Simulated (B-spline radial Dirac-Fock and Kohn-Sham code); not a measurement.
X-ray form factors of mendelevium in several charge states

Method: Dirac-Fock densities. Computed with an atomic code on a B-spline grid.

Configurations: Md¹⁵⁺ [Xe] 4f14 5d10 5f6 6s2; Md¹⁶⁺ [Xe] 4f14 5d10 5f5 6s2; Md¹⁸⁺ [Xe] 4f14 5d10 5f3 6s2; Md²⁰⁺ [Xe] 4f14 5d10 5f1 6s2; Md²¹⁺ [Xe] 4f14 5d10 6s2; Md²²⁺ [Xe] 4f14 5d10 6s1. The first column is f₀ of Md¹⁵⁺, the others are differences from it.

| s (Å⁻¹) | Md¹⁵⁺ | Δ Md¹⁶⁺ | Δ Md¹⁸⁺ | Δ Md²⁰⁺ | Δ Md²¹⁺ | Δ Md²²⁺ |
| --- | --- | --- | --- | --- | --- | --- |
| 0 | 86.000 | -1.000 | -3.000 | -5.000 | -6.000 | -7.000 |
| 0.1 | 84.563 | -0.922 | -2.779 | -4.650 | -5.590 | -6.506 |
| 0.2 | 80.564 | -0.718 | -2.197 | -3.723 | -4.501 | -5.195 |
| 0.3 | 74.800 | -0.462 | -1.451 | -2.518 | -3.078 | -3.490 |
| 0.4 | 68.245 | -0.226 | -0.749 | -1.362 | -1.700 | -1.857 |
| 0.5 | 61.734 | -0.057 | -0.229 | -0.477 | -0.629 | -0.617 |
| 0.7 | 50.672 | +0.069 | +0.197 | +0.306 | +0.351 | +0.432 |
| 0.9 | 42.708 | +0.045 | +0.147 | +0.263 | +0.325 | +0.317 |
| 1.1 | 36.919 | 0.000 | +0.009 | +0.031 | +0.048 | 0.000 |
| 1.4 | 30.300 | -0.025 | -0.080 | -0.138 | -0.168 | -0.173 |
